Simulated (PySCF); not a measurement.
PySCF job for Ga(F)(Me)2(OH2) (C₂H₈FGaO), SMILES O.[CH3][Ga]([CH3])[F] (of its parts, which are bonded in the computed structure), neutral, multiplicity 1, TDA-PBE/def2-SVPD. The structure is a stationary point at PBE0-D3(BJ)/def2-SVP.

```python
import numpy as np
from pyscf import gto, scf, dft, tdscf

mol = gto.M(
    atom='''
    Ga    0.10742041    0.22198792    0.07268119
    F     0.98489302   -0.79900701   -1.16510204
    C     0.73578394   -0.16613878    1.89210359
    H     1.12450789   -1.19355296    1.96305420
    H    -0.06541586   -0.03711004    2.63669191
    H     1.55411261    0.51673318    2.16911097
    C    -0.73700130    1.78882086   -0.73609844
    H    -1.44002031    2.27952093   -0.04661116
    H    -1.28276947    1.49344828   -1.64427578
    H     0.02839857    2.52601758   -1.02415857
    O    -1.27941325   -1.40571612   -0.28428858
    H    -1.28333373   -2.05589698    0.42933129
    H    -0.58693955   -1.71008620   -0.91206364
    ''',
    basis='def2-SVPD',
    charge=0,
    spin=0,
    max_memory=1600,
    verbose=4,
)
mf = dft.RKS(mol, xc='pbe').density_fit(auxbasis='def2-universal-jkfit')
mf.grids.level = 3
mf.conv_tol = 1e-9
mf.max_cycle = 100
mf.kernel()
mf.grids = dft.Grids(mol).set(level=1).build(with_non0tab=True)  # coarser grid for the response kernel
td = tdscf.TDA(mf)
td.singlet = True
td.nstates = 10
td.conv_tol = 1e-4
td.positive_eig_threshold = 1e-6
td.kernel(x0=td.get_init_guess(mf, 15))
td.analyze()
tt = tdscf.TDA(mf)
tt.singlet = False
tt.nstates = 4
tt.conv_tol = 1e-4
tt.positive_eig_threshold = 1e-6
tt.kernel(x0=tt.get_init_guess(mf, 9))
tt.analyze(verbose=3)
```

Log of the run:

```
PySCF version 2.14.0

[INPUT] verbose = 4
[INPUT] num. atoms = 13
[INPUT] num. electrons = 68
[INPUT] charge = 0
[INPUT] spin (= nelec alpha-beta = 2S) = 0
[INPUT] symmetry False subgroup None
[INPUT] Mole.unit = angstrom
[INPUT] Symbol           X                Y                Z      unit          X                Y                Z       unit  Magmom
[INPUT]  1 Ga     0.107420410000   0.221987920000   0.072681190000 AA    0.202995155088   0.419496371762   0.137347543507 Bohr   0.0
[INPUT]  2 F      0.984893020000  -0.799007010000  -1.165102040000 AA    1.861178069796  -1.509904420508  -2.201723762772 Bohr   0.0
[INPUT]  3 C      0.735783940000  -0.166138780000   1.892103590000 AA    1.390430133453  -0.313956792869   3.575557584406 Bohr   0.0
[INPUT]  4 H      1.124507890000  -1.193552960000   1.963054200000 AA    2.125011937013  -2.255488209564   3.709634805677 Bohr   0.0
[INPUT]  5 H     -0.065415860000  -0.037110040000   2.636691910000 AA   -0.123618059603  -0.070127812072   4.982625584756 Bohr   0.0
[INPUT]  6 H      1.554112610000   0.516733180000   2.169110970000 AA    2.936847199633   0.976484189676   4.099025667090 Bohr   0.0
[INPUT]  7 C     -0.737001300000   1.788820860000  -0.736098440000 AA   -1.392730610448   3.380381511309  -1.391024452320 Bohr   0.0
[INPUT]  8 H     -1.440020310000   2.279520930000  -0.046611160000 AA   -2.721243999711   4.307670252914  -0.088082326748 Bohr   0.0
[INPUT]  9 H     -1.282769470000   1.493448280000  -1.644275780000 AA   -2.424082979253   2.822208230403  -3.107230897456 Bohr   0.0
[INPUT] 10 H      0.028398570000   2.526017580000  -1.024158570000 AA    0.053665519629   4.773481412037  -1.935379205426 Bohr   0.0
[INPUT] 11 O     -1.279413250000  -1.405716120000  -0.284288580000 AA   -2.417740642640  -2.656418475686  -0.537227556542 Bohr   0.0
[INPUT] 12 H     -1.283333730000  -2.055896980000   0.429331290000 AA   -2.425149276117  -3.885082232520   0.811318554806 Bohr   0.0
[INPUT] 13 H     -0.586939550000  -1.710086200000  -0.912063640000 AA   -1.109155001175  -3.231594567398  -1.723550487774 Bohr   0.0

nuclear repulsion = 406.09808001548
number of shells = 80
number of NR pGTOs = 286
number of NR cGTOs = 188
basis = def2-SVPD
ecp = {}


[settings echo left out]
init E= -2179.40313606527
  HOMO = -0.328968453689062  LUMO = -0.062062123241962  gap/eV = 7.26289
cycle= 1 E= -2179.75623261729  delta_E= -0.353  |g|= 1.22  |ddm|= 4.23
  HOMO = -0.114651352606484  LUMO = -0.0156940033311548  gap/eV = 2.69277
cycle= 2 E= -2178.98883064265  delta_E= 0.767  |g|= 2.41  |ddm|=  3.6
  HOMO = -0.222999058402864  LUMO = -0.0432645933643068  gap/eV = 4.89082
cycle= 3 E= -2179.98987544066  delta_E=   -1  |g|= 0.395  |ddm|= 2.51
  HOMO = -0.238926946311727  LUMO = -0.0419842960650869  gap/eV = 5.35908
cycle= 4 E= -2180.01883283586  delta_E= -0.029  |g|= 0.0823  |ddm|= 0.387
  HOMO = -0.238016269807282  LUMO = -0.0389681292920159  gap/eV = 5.41638
cycle= 5 E= -2180.01970320186  delta_E= -0.00087  |g|= 0.0428  |ddm|= 0.0887
  HOMO = -0.23665288823516  LUMO = -0.0398858960925206  gap/eV = 5.35430
cycle= 6 E= -2180.0200519703  delta_E= -0.000349  |g|= 0.00696  |ddm|= 0.0388
  HOMO = -0.236635442027407  LUMO = -0.040207139572539  gap/eV = 5.34509
cycle= 7 E= -2180.02006126744  delta_E= -9.3e-06  |g|= 0.00163  |ddm|= 0.0083
  HOMO = -0.236664999234285  LUMO = -0.0402329534356602  gap/eV = 5.34519
cycle= 8 E= -2180.02006181552  delta_E= -5.48e-07  |g|= 0.000337  |ddm|= 0.00227
  HOMO = -0.236669544727317  LUMO = -0.0402366331709394  gap/eV = 5.34521
cycle= 9 E= -2180.02006184273  delta_E= -2.72e-08  |g|= 0.000133  |ddm|= 0.000546
  HOMO = -0.236671997536299  LUMO = -0.0402351028716987  gap/eV = 5.34532
cycle= 10 E= -2180.02006184734  delta_E= -4.61e-09  |g|= 3.45e-05  |ddm|= 0.000187
  HOMO = -0.236673549974328  LUMO = -0.0402346624140661  gap/eV = 5.34537
cycle= 11 E= -2180.02006184766  delta_E= -3.17e-10  |g|= 6.41e-06  |ddm|= 5.17e-05
  HOMO = -0.236672528381157  LUMO = -0.0402350438921482  gap/eV = 5.34534
Extra cycle  E= -2180.02006184766  delta_E= -3.64e-12  |g|= 8.93e-06  |ddm|= 1.96e-05
converged SCF energy = -2180.02006184766
tot grids = 48032
Overwritten attributes  positive_eig_threshold  of <class 'pyscf.tdscf.rks.TDA'>


******** <class 'pyscf.tdscf.rks.TDA'> for <class 'pyscf.df.df_jk.DFRKS'> ********
nstates = 10 singlet
deg_eia_thresh = 1.000e-03
wfnsym = None
conv_tol = 0.0001
eigh lindep = 1e-12
eigh level_shift = 0
eigh max_cycle = 100


Excitation energies (eV)
[5.43628858 6.31126767 6.78845011 6.91824045 7.05868926 7.17514666
 7.19514254 7.7050131  7.80247811 7.8738626 ]

** Singlet excitation energies and oscillator strengths **
Excited State   1:      5.43629 eV    228.07 nm  f=0.0385
      34 -> 35       -0.70084
Excited State   2:      6.31127 eV    196.45 nm  f=0.0784
      34 -> 36       -0.69792
Excited State   3:      6.78845 eV    182.64 nm  f=0.0664
      33 -> 35        0.69929
Excited State   4:      6.91824 eV    179.21 nm  f=0.0234
      34 -> 37       -0.70308
Excited State   5:      7.05869 eV    175.65 nm  f=0.0142
      31 -> 35        0.11758
      32 -> 35       -0.67922
Excited State   6:      7.17515 eV    172.80 nm  f=0.0057
      31 -> 35        0.51871
      34 -> 38       -0.47571
Excited State   7:      7.19514 eV    172.32 nm  f=0.0068
      31 -> 35       -0.46108
      32 -> 35       -0.13542
      34 -> 38       -0.50518
Excited State   8:      7.70501 eV    160.91 nm  f=0.0353
      33 -> 36       -0.65866
      33 -> 37       -0.11601
      34 -> 39       -0.14453
Excited State   9:      7.80248 eV    158.90 nm  f=0.0095
      33 -> 36        0.13868
      34 -> 39       -0.66447
      34 -> 40       -0.13049
      34 -> 41        0.11641
Excited State  10:      7.87386 eV    157.46 nm  f=0.0039
      31 -> 36        0.11301
      32 -> 36       -0.68897

** Transition electric dipole moments (AU) **
state          X           Y           Z        Dip. S.      Osc.
  1        -0.2209      0.2962     -0.3901      0.2887      0.0385
  2         0.2976     -0.3734      0.5283      0.5071      0.0784
  3        -0.2204     -0.5444     -0.2332      0.3993      0.0664
  4         0.1442     -0.1953      0.2818      0.1383      0.0234
  5         0.2732      0.0658     -0.0547      0.0820      0.0142
  6        -0.0823     -0.1581     -0.0270      0.0325      0.0057
  7         0.1388     -0.0409     -0.1326      0.0385      0.0068
  8         0.3905      0.0312     -0.1828      0.1869      0.0353
  9        -0.0031      0.0400      0.2191      0.0496      0.0095
 10        -0.1032      0.0495      0.0852      0.0204      0.0039

** Transition velocity dipole moments (imaginary part, AU) **
state          X           Y           Z        Dip. S.      Osc.
  1        -0.0408      0.0504     -0.0720      0.0094      0.0313
  2         0.0563     -0.0743      0.1008      0.0189      0.0542
  3        -0.0367     -0.1106     -0.0633      0.0176      0.0470
  4         0.0310     -0.0426      0.0603      0.0064      0.0168
  5         0.0679      0.0200     -0.0098      0.0051      0.0131
  6        -0.0154     -0.0409     -0.0039      0.0019      0.0049
  7         0.0337     -0.0125     -0.0283      0.0021      0.0053
  8         0.0539     -0.0173     -0.0252      0.0038      0.0090
  9         0.0188      0.0122      0.0607      0.0042      0.0097
 10        -0.0155      0.0266      0.0289      0.0018      0.0041

** Transition magnetic dipole moments (imaginary part, AU) **
state          X           Y           Z
  1        -0.1880      0.0707      0.1555
  2        -0.2513      0.4868      0.4748
  3        -0.0198     -0.0118      0.1079
  4        -0.3147     -0.5806     -0.2342
  5        -0.2909      0.0382     -0.3947
  6         0.0474     -0.2328      0.0360
  7         0.1603      0.2622     -0.2647
  8         0.2577     -0.2120      0.2019
  9         0.2441     -0.0316     -0.2885
 10         0.0195      0.0820     -0.1007


******** <class 'pyscf.tdscf.rks.TDA'> for <class 'pyscf.df.df_jk.DFRKS'> ********
nstates = 4 triplet
deg_eia_thresh = 1.000e-03
wfnsym = None
conv_tol = 0.0001
eigh lindep = 1e-12
eigh level_shift = 0
eigh max_cycle = 100


Excitation energies (eV)
[5.27406056 6.02583678 6.59618178 6.7541017 ]

** Triplet excitation energies and oscillator strengths **
Excited State   1:      5.27406 eV    235.08 nm  f=0.0000
Excited State   2:      6.02584 eV    205.75 nm  f=0.0000
Excited State   3:      6.59618 eV    187.96 nm  f=0.0000
Excited State   4:      6.75410 eV    183.57 nm  f=0.0000
```

The run converged.
